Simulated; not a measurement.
Values are calculated unless marked as measured or tabulated.
The phosphorus ion P+, configuration [Ne] 3s2 3p2 (the NIST ground configuration).

Level of theory: scalar-relativistic Kohn-Sham, exchange-only r2SCAN, spin-unpolarised, spherical densities, finite nucleus; meta-GGA in the generalised Kohn-Sham scheme; Fermi nuclear charge, rms radius 3.1889 fm (a radial shooting solver on a logarithmic mesh with Libxc functionals).

Energy parts (eV):
| part | energy |
|---|---|
| total | -9282.834 |
| kinetic | 9325.000 |
| electron-nucleus | -22024.884 |
| Hartree | 4024.020 |
| exchange | -606.970 |

Orbitals (lengths in bohr, moments of r in powers of bohr):
orbital  occ.  eigenvalue (eV)     <r>    <r^2>      <r^4>
1s          2        -2107.318  0.1036  0.01445  0.0005420
2s          2        -188.6792  0.5171   0.3186     0.1858
2p          6        -136.8263  0.4841   0.2939     0.1894
3s          2         -23.1077   1.847    3.934      25.34
3p          2         -13.3810   2.151    5.429      51.64

The highest occupied level is 3p at -13.381 eV. Summed over all electrons, <r^2> = 21.16 bohr^2, which gives a Langevin (diamagnetic) susceptibility term of -16.8 x 10^-6 cm^3/mol. The electron density at the nucleus is 2392 e/bohr^3 (large components only). The density falls to 0.001 e/bohr^3 at r = 3.86 bohr. For comparison, the ionisation energy in NIST's Atomic Spectra Database is 19.769 eV (semi-empirical). In exact Kohn-Sham theory the highest level is minus the ionisation energy, but local and semilocal functionals leave it too shallow, through self-interaction and a potential that decays too fast; potentials with the right tail come closer.

Beside tabulated values, note that spin-unpolarised runs miss the spin-polarisation part of the exchange energy of open shells.

Cost: the calculation behind this took 0.05 s on one thread (processor not recorded).
